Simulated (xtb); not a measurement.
Br2Pb (SMILES [Br][Pb][Br]), singlet, geometry from GFN2-xTB (such geometries of metal compounds can be far from the true shape).

Input for xtb:
```
$ xtb mol.xyz --gfn 1 --etemp 10000 --json

# file mol.xyz
3

Pb     0.00240630     0.00054633     0.75031546
Br     1.12249584    -1.65311511    -0.88134668
Br    -1.12813346     1.65183512    -0.87653525
```

Problem. What does this run give for the partial charges in atom order, total energy (a free energy at this electronic temperature), HOMO-LUMO gap, dipole moment?

Solution. 
* **partial charges in atom order**: Pb1 0.43, Br2 -0.22, Br3 -0.22
* **total energy (a free energy at this electronic temperature)**: -9.515030 Ha
* **HOMO-LUMO gap**: 3.45 eV
* **dipole moment**: 4.52 D
